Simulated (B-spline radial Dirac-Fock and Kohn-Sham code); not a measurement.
# X-ray scattering factor of Bk⁺

System: Bk⁺ in the configuration [Rn] 5f7 6d2 7s1 (an excited configuration).

Level of theory: configuration-average Dirac-Fock orbitals; a radial B-spline solver. f₀ is the Fourier transform of the spherical electron density, S the Waller-Hartree incoherent function, and s = sin θ/λ. The electron scattering factor follows from the Mott-Bethe formula f_e = 0.023934 Å⁻¹·(Z − f₀)/s².

```
s (Å⁻¹)      f₀       S  f_e (Å)
      0  96.000   0.000        –
   0.03  95.494   0.634   40.041
   0.04  95.112   1.091   28.239
   0.06  94.070   2.246   19.478
   0.07  93.429   2.902   17.441
   0.09  91.957   4.279   14.900
   0.11  90.296   5.675   13.260
   0.15  86.655   8.406   11.004
   0.19  82.861  11.017    9.374
   0.24  78.164  14.071    7.827
    0.3  72.815  17.460    6.432
   0.38  66.410  21.645    5.070
   0.49  59.040  26.705    3.784
   0.62  52.042  31.839    2.799
   0.79  44.790  37.811    2.002
   1.01  37.613  44.514    1.393
   1.29  30.769  51.409    0.953
   1.64  24.223  57.621    0.648
   2.09  18.370  63.720    0.431
   2.66  14.412  70.110    0.279
   3.38  11.722  76.227    0.179
   4.31   8.811  81.263    0.114
   5.49   6.224  85.243    0.072
```

f₀ starts at the number of electrons, 96, and has fallen to half at s ≈ 0.71 Å⁻¹. The sum of ⟨r²⟩ over the electrons is 77.51 bohr². For an ion f_e diverges as s goes to zero, because of the net charge.

Values without a named source are computed, but for edge energies of neutral atoms, which are taken from tables.
